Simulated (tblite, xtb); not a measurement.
C$_{7}$H$_{15}$, charge +1, singlet, geometry from GFN2-xTB (a state made from the parent by changing its charge). Base run: xtb with GFN1-xTB.

Geometry (Å):
```xyz
22

C      3.2779    -0.6588    -0.1480
C      2.4177     0.4461     0.1920
C      1.2560     0.3486     1.0083
C      0.2706     0.0892    -0.2100
C     -1.1605     0.1652     0.3325
C     -2.1456    -0.1545    -0.7952
C     -3.5716    -0.0923    -0.2588
H      2.9427    -1.6165     0.2436
H      4.2608    -0.4272     0.2885
H      3.4859    -0.7140    -1.2198
H      2.6418     1.4062    -0.2634
H      1.2197    -0.5058     1.6795
H      0.9532     1.2682     1.5024
H      0.3887     0.8395    -0.9926
H      0.4566    -0.8987    -0.6290
H     -1.3652     1.1633     0.7201
H     -1.2883    -0.5515     1.1442
H     -2.0275     0.5644    -1.6069
H     -1.9476    -1.1513    -1.1912
H     -3.8018     0.8993     0.1214
H     -4.2670    -0.3220    -1.0620
H     -3.7200    -0.8147     0.5394
```
Charge +1, spin multiplicity 1.
All else is at xtb's defaults.
Base energy -22.38792 Eh.

Programs used: tblite, xtb; a row that names a program was run with it.

Each row names what was changed in the base input (with any setting that the change needs).

| change | ΔE vs base (kcal/mol) | HOMO-LUMO gap (eV) | G_solv (kcal/mol) | SCF cycles |
|---|---|---|---|---|
| base | 0.000 | 1.57 | - | 11 |
| program = tblite; method = gfn1; option = (--alpb, water) | [?] | - | - | - |
| program = tblite; method = gfn1; option = (--guess, eeq) | 0.000 | - | - | - |
| alpb = toluene | -32.97 | 1.93 | -33.26 | 10 |
| etemp = 1000 | -0.001 | 1.57 | - | 11 |
| gbsa = chcl3 | [?] | [?] | [?] | 10 |
| program = tblite; method = gfn1; option = --spin-polarized | 0.000 | - | - | - |
| program = tblite; method = gfn1 | 0.000 | - | - | - |
| etemp = 10000 | [?] | [?] | - | 10 |
| acc = 0.1 | 0.000 | 1.57 | - | 12 |
| alpb = methanol | -49.24 | 2.20 | -50.18 | 10 |

Task: Complete the blanks.

Result: 
- program = tblite; method = gfn1; option = (--alpb, water), ΔE vs base (kcal/mol): -47.10
- gbsa = chcl3, ΔE vs base (kcal/mol): -46.40
- gbsa = chcl3, HOMO-LUMO gap (eV): 2.29
- gbsa = chcl3, G_solv (kcal/mol): -47.45
- etemp = 10000, ΔE vs base (kcal/mol): -31.74
- etemp = 10000, HOMO-LUMO gap (eV): 3.35

ALPB and GBSA are two models with their own fitted parameters for each solvent, which aren't always the measured dielectric constant.
